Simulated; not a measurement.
Two structures of CH6Cl2OSi, singlet, reached by relaxing down either side of one saddle point (PBE0-D4/def2-TZVP). Energies are electronic, without zero-point energy. Program: an electronic-structure code. Basis: def2-TZVPP and def2-QZVPP. Cores are frozen in the correlated methods. Extrapolation: Hartree–Fock as exp(−7.88 √X), correlation as X^−2.97. First:

```
atom    x (Å)    y (Å)    z (Å)
 Si1   0.3610  -1.4128  -1.0203
  H2   1.7679  -1.3160  -0.6052
 Cl3   0.2978  -2.8615  -2.4818
 Cl4  -0.7929  -2.1025   0.5375
  H5  -0.2505  -0.2163  -1.6187
  H6   0.7249   0.2504   1.5406
  O7   0.6592   0.7103   0.6995
  C8  -0.4705   1.5616   0.7433
  H9  -0.5264   2.0673  -0.2204
 H10  -1.3978   0.9996   0.8984
 H11  -0.3727   2.3198   1.5268
```

Second:

```
11
angstrom
Si -0.6252 -0.7282 -1.2808
H 3.0116 -0.2801 1.5208
Cl 0.6488 -2.1623 -1.9357
Cl -2.3655 -1.5815 -0.6324
H -0.9650 0.1762 -2.3935
H 2.4285 -0.3538 1.0592
O 0.1185 0.0319 -0.0614
C -0.4586 1.0274 0.7629
H -0.7553 1.9028 0.1770
H -1.3319 0.6381 1.2930
H 0.2941 1.3296 1.4909
```

(1) Which bonds change from the first to the second?

(2) Give the saddle point's structure and its height above each. (Judge from chemistry; the value comes from the calculation.)

No T1 diagnostic of these runs exceeds 0.011.

Results:

(1) SiH₂Cl₂ ([Cl][SiH2][Cl]) + CH₄O ([CH3][OH]) → CH₄Cl₂OSi ([CH3][O][SiH]([Cl])[Cl]) + H₂; bonds formed: Si1–O7, H2–H6; bonds broken: Si1–H2, H6–O7.

(2) Computed: 149.9 kJ/mol above the first and 224.5 kJ/mol above the second (CCSD(T) at an estimated basis limit (MP2 extrapolated from triple and quadruple zeta, plus CCSD(T) − MP2 in triple zeta)).
Si1  (0.105, -1.010, -0.726)
H2  (1.325, -1.379, 0.385)
Cl3  (1.296, -1.835, -2.200)
Cl4  (-1.173, -2.294, 0.270)
H5  (-0.868, -0.302, -1.594)
H6  (1.108, -0.359, 0.707)
O7  (0.499, 0.482, 0.198)
C8  (-0.404, 1.486, 0.661)
H9  (-1.125, 1.682, -0.133)
H10  (-0.927, 1.140, 1.553)
H11  (0.164, 2.389, 0.878)
(Å)

Labels in which every atom is bracketed show which atoms are joined, not bond orders.

For scale, one of the runs: CCSD(T)/def2-TZVPP, 272 basis functions, launched by `dft run in.yaml --threads 8 --pin off --events-out ev --progress --plain --max-ram 19148MiB`. The run took 34 s on 8 CPU threads of an Intel Xeon 6975P-C (shared host), with 7.5 GiB of host memory at its peak.
